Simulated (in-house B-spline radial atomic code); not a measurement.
Ionisation energies along the 8-electron series, configuration 1s2 2s2 2p1/2(2) 2p3/2(2), as differences of self-consistent energies. Dirac energy differences include first-order Breit, QED and recoil terms. NIST's values go from ground level to ground level; the uncertainty of those that are theory runs from under 0.1 % in few-electron ions to several per cent in heavy many-electron ones. Computed with a B-spline radial code for spherical atoms: Dirac-Hartree-Fock, jj configuration that fills j = l - 1/2 first, finite nuclei.

A number in brackets counts the electrons of a j subshell.

| ion | configuration after | ionisation energy (eV) | IE/(q+1)² (eV) | -ε less Coulomb ΔSCF (eV) | Breit and QED recoil part (eV) | tabulated value (eV) | tabulated kind | computed minus tabulated (eV) |
| --- | --- | --- | --- | --- | --- | --- | --- | --- |
| Fr79+ | [He] 2s2 2p1/2(2) 2p3/2(1) | 23156.8 | 3.6182 | 2.0969 | -33.655 | 23170 | tabulated theory | -13 |
| Ra80+ | [He] 2s2 2p1/2(2) 2p3/2(1) | 23738.0 | 3.6181 | 2.0957 | -34.912 | 23750 | tabulated theory | -12 |
| Ac81+ | [He] 2s2 2p1/2(2) 2p3/2(1) | 24326.9 | 3.6179 | 2.0944 | -36.2 | 24340 | tabulated theory | -13 |
| Th82+ | [He] 2s2 2p1/2(2) 2p3/2(1) | 24923.5 | 3.6179 | 2.0929 | -37.52 | 24940 | tabulated theory | -16 |
| Pa83+ | [He] 2s2 2p1/2(2) 2p3/2(1) | 25527.8 | 3.6179 | 2.0913 | -38.87 | 25540 | tabulated theory | -12 |
| U84+ | [He] 2s2 2p1/2(2) 2p3/2(1) | 26139.8 | 3.618 | 2.0895 | -40.252 | 26150 | tabulated theory | -10 |
| Np85+ | [He] 2s2 2p1/2(2) 2p3/2(1) | 26759.5 | 3.6181 | 2.0875 | -41.667 | 26770 | tabulated theory | -10 |
| Pu86+ | [He] 2s2 2p1/2(2) 2p3/2(1) | ? | ? | ? | ? | ? | tabulated theory | ? |
| Am87+ | [He] 2s2 2p1/2(2) 2p3/2(1) | ? | ? | ? | ? | ? | tabulated theory | ? |
| Cm88+ | [He] 2s2 2p1/2(2) 2p3/2(1) | ? | ? | ? | ? | ? | tabulated theory | ? |
| Bk89+ | [He] 2s2 2p1/2(2) 2p3/2(1) | 29316.5 | 3.6193 | 2.0775 | -47.649 | 29300 | tabulated theory | 16 |
| Cf90+ | [He] 2s2 2p1/2(2) 2p3/2(1) | 29975.3 | 3.6198 | 2.0745 | -49.228 | 30000 | tabulated theory | -25 |

(1) Fill in the row of Pu86+.

(2) Fill in the row of Am87+.

(3) Fill in the row of Cm88+.

## Answers

(1) ionisation energy (eV): 27387.1; IE/(q+1)² (eV): 3.6183; -ε less Coulomb ΔSCF (eV): 2.0854; Breit and QED recoil part (eV): -43.113; tabulated value (eV): 27400; computed minus tabulated (eV): -13.

(2) ionisation energy (eV): 28022.4; IE/(q+1)² (eV): 3.6186; -ε less Coulomb ΔSCF (eV): 2.083; Breit and QED recoil part (eV): -44.592; tabulated value (eV): 28040; computed minus tabulated (eV): -18.

(3) ionisation energy (eV): 28665.5; IE/(q+1)² (eV): 3.6189; -ε less Coulomb ΔSCF (eV): 2.0803; Breit and QED recoil part (eV): -46.104; tabulated value (eV): 28700; computed minus tabulated (eV): -35.

Timing: 24 timed runs behind this took 0.12 to 0.38 s of wall time each (median 0.18 s), on one thread (processor not recorded).
